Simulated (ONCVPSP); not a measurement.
**Debugging a pseudopotential input (titanium, ONCVPSP 4.0.1)**

Command:

```bash
oncvpsp.x < Ti.dat > Ti.out
```

Input:

```
# ATOM AND REFERENCE CONFIGURATION
# atsym  z   nc   nv     iexc    psfile
  Ti 22.00    4    3  -116133      upf
#
#   n    l    f
    1    0    2.00
    2    0    2.00
    2    1    6.00
    3    0    2.00
    3    1    6.00
    3    2    2.00
    4    0    2.00
#
# PSEUDOPOTENTIAL AND OPTIMIZATION
# lmax
    3
#
#   l,   rc,      ep,       ncon, nbas, qcut
    0    2.70    0.00    3    6    2.40
    1    1.20    0.00    5    8    8.30
    2    0.10    0.00    3    8   13.20
    3    2.45    0.09    5   10    4.60
#
# LOCAL POTENTIAL
# lloc, lpopt,  rc(5),   dvloc0
    4    5    0.95    0.00
#
# VANDERBILT-KLEINMAN-BYLANDER PROJECTORs
# l, nproj, debl
    0    2    3.10
    1    1    1.40
    2    2    2.00
    3    2    1.30
#
# MODEL CORE CHARGE
# icmod, fcfact, rcfact
    3    4.25    1.60
#
# LOG DERIVATIVE ANALYSIS
# epsh1, epsh2, depsh
   -3.00    5.00    0.02
#
# OUTPUT GRID
# rlmax, drl
    6.00    0.01
#
# TEST CONFIGURATIONS
# ncnf
    4
# nvcnf
#   n    l    f
    3
    3    1    6.00
    3    2    2.00
    4    0    1.00
#
    3
    3    1    6.00
    3    2    2.00
    4    0    0.00
#
    3
    3    1    6.00
    3    2    1.00
    4    0    0.00
#
    3
    3    1    6.00
    3    2    2.50
    4    0    1.50
#
```

This is an input that runs to its end, with one change: rc of l = 2 set to 0.10 bohr. The unchanged file is no sound one. Note: ghosts flagged at negative energy: s at -44.7 eV; GHOST(+) flagged for f at 33.3 eV, s at 110.9 eV. A true bound ghost makes a file unfit for plane-wave use.

How does the run end?

The program refuses the input: "test_data: rc < rc(lloc) for l = 2. Not allowed.".

```
ONCVPSP  (Optimized Norm-Conservinng Vanderbilt PSeudopotential)
scalar-relativistic version 4.0.1

test_data: rc < rc(lloc) for l = 2.  Not allowed.
ERROR: test_data found   1 ERROR; stopping
```
